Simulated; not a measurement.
Results of a calculation; reference values are marked as such.
Species: Ra41+. Configuration: [Kr] 4d9 4f1 5d1 (not the ground configuration).

Level of theory: scalar-relativistic Kohn-Sham, PBE, spin-polarised, spherical densities, point nucleus; open shells are filled with parallel spins first (spin-orbit coupling, left out, can overturn this in heavy ions) (a radial shooting solver on a logarithmic mesh with Libxc functionals).

Energy parts (eV):
part                       energy
total                  -651073.27
kinetic                 757722.42
electron-nucleus      -1553095.81
Hartree                 154166.93
exchange-correlation     -9866.82

Orbitals (lengths in bohr, moments of r in powers of bohr; <r^-3> diverges for s and p1/2):
orbital  occ.  eigenvalue (eV)  <r^-3>       <r^4>      <r^2>      <r>
1s up       1        -106024.7       -   2.466e-07  0.0002957  0.01455
1s down     1        -106024.6       -   2.466e-07  0.0002957  0.01455
2s up       1        -20941.45       -  0.00003452   0.004447  0.06116
2s down     1        -20939.60       -  0.00003451   0.004446  0.06116
2p up       3        -17916.65   39430  0.00003024   0.003897  0.05640
2p down     3        -17915.08   39430  0.00003024   0.003897  0.05640
3s up       1        -6515.825       -    0.001190    0.02817   0.1569
3s down     1        -6513.178       -    0.001188    0.02815   0.1569
3p up       3        -5663.600    9546    0.001364    0.02963   0.1599
3p down     3        -5660.782    9553    0.001362    0.02961   0.1598
3d up       5        -4885.848    1100    0.001034    0.02450   0.1450
3d down     5        -4882.973    1100    0.001032    0.02448   0.1449
4s up       1        -2758.557       -     0.01947     0.1180   0.3239
4s down     1        -2752.712       -     0.01948     0.1180   0.3239
4p up       3        -2456.049    2936     0.02427     0.1309   0.3401
4p down     3        -2450.378    2931     0.02428     0.1310   0.3402
4d up       5        -2151.287   327.0     0.02613     0.1333   0.3414
4d down     4        -2145.466   326.5     0.02615     0.1334   0.3415
4f up       1        -1855.982   79.82     0.02076     0.1147   0.3179
4f down     0        -1850.166   79.91     0.02077     0.1147   0.3178
5d up       1        -1229.937   131.5      0.2707     0.4447   0.6279
5d down     0        -1224.253   131.8      0.2696     0.4439   0.6274

The highest occupied level is 5d up at -1229.9 eV. The configuration is held as typed, so some empty levels lie below it. Summed over all electrons, <r^2> = 3.293 bohr^2, which gives a Langevin (diamagnetic) susceptibility term of -2.61 x 10^-6 cm^3/mol. The density falls to 0.001 e/bohr^3 at r = 1.27 bohr. Spin moment in Bohr magnetons: 3.

The calculation behind this took 0.22 s on one thread (processor not recorded).
